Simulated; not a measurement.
Geometry (Å), basis def2-TZVPD:
```xyz
1

Al     0.00000     0.00000     0.00000
```

Output of a run of the program:

```
Functional definition: B3LYP
integrals: 0.00 GiB planned
280 factors; their error is unknown
mean field: 0.09 GiB planned
mean field evaluation 1: about -6595.4717 eV, gradient 5.5e0 eV
mean field evaluation 2: about -6595.6800 eV, gradient 4.3e0 eV
mean field evaluation 4: about -6595.7525 eV, gradient 1.0e-1 eV
mean field evaluation 8: about -6595.7625 eV, gradient 9.7e-4 eV
mean field evaluation 16: about -6595.7626 eV, gradient 7.0e-2 eV
mean field evaluation 32: about -6594.7912 eV, gradient 3.7e0 eV
mean field evaluation 64: about -6585.0916 eV, gradient 6.2e0 eV
mean field -6595.76254683 eV, -242.3898028276 hartree, gradient 7.5e-6 eV, S^2 2.005026; 8 other end points of the search recorded, 0 dependent functions left out
reference -6595.76269465 eV, -242.3898082598 hartree; 8, 6 occupied and 35, 37 virtual orbitals, 280 factors
Total energy: -6595.76269465 eV, -242.3898082598 hartree
```

Q: Write an input that produces this run.

A: Several could match; the one computed here: 
Input:
```yaml
crystal:
  periodic: [false, false, false]
  atoms:
    - {symbol: Al, position_ang: [0.00000000, 0.00000000, 0.00000000]}
basis:
  gaussian:
    orbitals: def2-TZVPD
hamiltonian:
  xc: {name: B3LYP}
total_charge: -1
magnetization: {spin_polarized: true, initial_magnetization: 2}
scf: {lower_state_search: full}
```
